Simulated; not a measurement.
One change: `[F][Sn]([F])([I])[I]` becomes `[CH3][Sn]([F])([F])[I]`.

PBE0-D4/def2-TZVP geometries, multiplicity 1.

Elements past krypton have def2 core potentials.

```json
{"property": "size of the dipole moment (PBE/def2-TZVPP) / D", "`[F][Sn]([F])([I])[I]`": "2.66"}
{"property": "HOMO–LUMO gap (ωB97M-V/def2-TZVPP) / eV", "`[F][Sn]([F])([I])[I]`": "9.01"}
{"property": "HOMO–LUMO gap (B3LYP/def2-TZVPP) / eV", "`[F][Sn]([F])([I])[I]`": "4.48"}
{"property": "size of the dipole moment (B3LYP/def2-TZVPP) / D", "`[F][Sn]([F])([I])[I]`": "2.85"}
{"property": "HOMO energy (ωB97M-V/def2-TZVPP) / eV", "`[F][Sn]([F])([I])[I]`": "-10.60"}
{"property": "HOMO–LUMO gap (PBE/def2-TZVPP) / eV", "`[F][Sn]([F])([I])[I]`": "3.07"}
```

(1) What does the change do to each property? (Best estimate.)

## Answers

(1) The program gave:
| property | `[CH3][Sn]([F])([F])[I]` | shift |
| --- | --- | --- |
| size of the dipole moment (PBE/def2-TZVPP) / D | 3.72 | 1.06 |
| HOMO–LUMO gap (ωB97M-V/def2-TZVPP) / eV | 10.16 | 1.15 |
| HOMO–LUMO gap (B3LYP/def2-TZVPP) / eV | 5.53 | 1.05 |
| size of the dipole moment (B3LYP/def2-TZVPP) / D | 3.88 | 1.03 |
| HOMO energy (ωB97M-V/def2-TZVPP) / eV | -10.39 | 0.21 |
| HOMO–LUMO gap (PBE/def2-TZVPP) / eV | 4.03 | 0.96 |

With PBE0 the HOMO rises by 0.25 eV and the LUMO rises by 1.32 eV, so the gap widens by about 1.07 eV. PBE moves the HOMO by 0.26 eV and ωB97M-V by 0.21 eV. The zero-point energy changes by 93.2 kJ/mol with +9 modes. Dipoles are sizes alone; their direction can turn.

B3LYP here is the variant with VWN-RPA as its local correlation; programs differ in this.

Spin–orbit coupling is left out; it splits and shifts lone-pair levels of the heavy atoms by tenths of an eV.

Wall-clock times of runs on species here (5 to 8 atoms): PBE0-D4/def2-TZVPP single point (2 runs), 3 to 3.1 s each; B97M-V/def2-TZVPP single point (2 runs), 7.5 to 9.5 s each; wB97M-V/def2-TZVPP single point (2 runs), 12 s each; PBE0-D4/def2-TZVP relaxation (2 runs), 21 to 30 s each; PBE0-D4/def2-TZVP vibrational analysis (2 runs), 65 s to 2.1 min each. They ran on 4 threads of Arm Neoverse V2. The hosts were shared with other jobs. The program was a development build.
